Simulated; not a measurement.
Cartesian coordinates (Å):
```xyz
6

S      1.5762     0.3005     0.0777
B     -0.1497     0.7299    -0.0209
S     -1.5663    -0.3484    -0.0763
H      1.4741    -1.0367     0.0961
H     -0.3878     1.8911    -0.0542
H     -0.9464    -1.5365    -0.0223
```
Charge +1, spin multiplicity 2.

All values below come from frozen-core CCSD(T)/cc-pVTZ // CAM-B3LYP-D3(BJ)/def2-TZVP. The geometry is that of the parent before the electron was removed.

The HF energy comes out as -821.25410 Ha and the MP2 correlation energy comes out as -0.42426 Ha.

Question: Estimate the CCSD correlation energy, the (T) correction, the total energy and the T1 diagnostic.

Answer: 
CCSD correlation energy: -0.47469 Ha
(T) correction: -0.02358 Ha
CCSD(T) total energy: -821.75238 Ha
T1 diagnostic: 0.026
